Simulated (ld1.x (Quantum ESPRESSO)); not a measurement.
Values are calculated unless marked as measured or tabulated.
## Pseudopotentials across the periodic table

Generated with ld1.x 7.5 (TM, RRKJ, ultrasoft, PAW), atompaw 4.2 or ONCVPSP 4.0.1. The cutoff is in Ry: for ld1.x and atompaw files where the sum of valence levels is converged to 10 mRy in a Bessel basis, for ONCV files where the hardest occupied wave has 1 mHa per electron of residual kinetic energy. The error is the largest all-electron minus pseudo excitation energy over each file’s own test configurations (ionisations up to +4, promotions, holes and added fractions of an electron), all of which were solved. The labels leave out finer settings (local radius, basis sizes, second energies), which also bear on the numbers. Spin-polarised tests are not counted. The rows are a selection from randomly drawn settings: files with unsolved tests, undetermined cutoffs or missed reference levels are left out.

A true bound ghost makes a file unfit for plane-wave use even where its test errors are small: the radial tests pick states by their node count and pass the ghost by.

| element | potential | cutoff (Ry) | largest error (meV) | bound ghosts |
| --- | --- | --- | --- | --- |
| Mg | TM, PBE, scalar-relativistic, rc 2.30/3.70/3.30 (spd), local s, core correction yes, reference 3s2 3p0 | 6 | +117 | none |
| Ru | RRKJ, PBE, scalar-relativistic, rc 0.95/1.70/1.55/1.60 (spdf), local d, core correction yes, reference 4s2 4p6 4d6.5 5s0 5p0 | 140 | -64 | none |
| Ru | TM, PW91, scalar-relativistic, rc 1.36/1.06/1.24 (spd), local smoothed, core correction no, reference 4s2 4p6 4d8 5s0 5p0 | 120 | +581 | none |
| Cs | TM, PBEsol, fully relativistic, rc 4.20/4.20/3.75/4.35 (spdf), local smoothed, core correction yes, reference 5d0 6s1 6p0 | 6 | +13 | s |
| Rn | TM, BLYP, scalar-relativistic, rc 1.36/1.48/0.88 (spd), local smoothed, core correction yes, reference 5d10 6s2 6p6 | 300 | -186 | s, p |
| Np | TM semilocal, LDA (PZ), scalar-relativistic, rc 3.00/3.20/2.75/1.00 (spdf), local s, core correction yes, reference 5f4 6d1 7s2 7p0 | 180 | -388 | none |

Q: Fill in the row for As: RRKJ, PBE, scalar-relativistic, rc 1.56/2.10/2.10 (spd), local s, core correction yes, reference 4s2 4p2.5.

A: cutoff 35 Ry, largest error -59 meV, bound ghosts: none.

Run times: 7 timed runs behind this needed 0.7 to 3.6 s of wall time each (median 1.6 s), on one thread (processor not recorded).
